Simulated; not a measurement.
Reactions of `C[SiH2][AsH]O`.

Computed with an electronic-structure code on PBE0-D4/def2-TZVP structures; ΔE is electronic, products minus reactants. CCSD(T)/CBS adds triple-zeta CCSD(T) − MP2 to the extrapolated MP2 energy (def2 sets, frozen cores). This one scheme is used for every species. DFT in def2-TZVPP. B3LYP here is the variant with VWN-RPA as its local correlation; programs differ in this. Triplets are unrestricted, without spin–orbit coupling. For As, Ge outer-core shells are correlated without core-valence functions, which leaves a few kJ/mol of doubt a bond. Scalar relativity is left out up to krypton. One conformer a species, not always the lowest.

```csv
reaction,HF/CBS(def2) (kJ/mol),B3LYP-D4 (kJ/mol),ωB97X-V (kJ/mol),PBE-D4 (kJ/mol)
`C[SiH2][AsH]O` → `O[AsH2]` + `C[SiH]`,236,258,270,268
`C[SiH2][AsH]O` + SiH₄ → `O[AsH][SiH3]` + `C[SiH3]`,0,6,5,5
`C[SiH2][AsH]O` → `[CH2]` (triplet) + `O[AsH][SiH3]`,327,473,490,487
`C[SiH2][AsH]O` + H₂O → `O[AsH]O` + `C[SiH3]`,-5,12,8,19
`C[SiH2][AsH]O` + CH₃NH₂ → `CN[AsH]O` + `C[SiH3]`,7,14,11,21
`C[SiH2][AsH]O` + `OB[SiH3]` → `C[SiH2]OB[SiH3]` + `O[AsH2]`,-90,-62,-62,-43
`C[SiH2][AsH]O` + GeH₄ → `O[AsH][GeH3]` + `C[SiH3]`,-12,-7,-4,-4
`C[SiH2][AsH]O` + H₂ → `O[AsH][SiH3]` + CH₄,-47,-26,-25,-21
```

Q: Give the CCSD(T)/CBS values in the same order. (Estimate.)

A: The calculation gave: 262, 5, 481, 18, 14, -62, -5, -22 kJ/mol.

Largest T1 diagnostic: 0.014, for `OB[SiH3]`.

Wall-clock times of runs on species here (2 to 14 atoms): PBE-D4/def2-TZVPP single point (17 runs), 0.1 to 3.4 s each; B3LYP-D4/def2-TZVPP single point (17 runs), 0.1 to 6.5 s each; CCSD(T)/def2-TZVPP single point (17 runs), 0.1 s to 10 min each; PBE0-D4/def2-TZVP vibrational analysis (15 runs), 0.15 s to 2.9 min each. They ran on 2 to 4 threads of various AMD EPYC and Arm Neoverse processors (where recorded). Some hosts were shared, and the program was a development build.
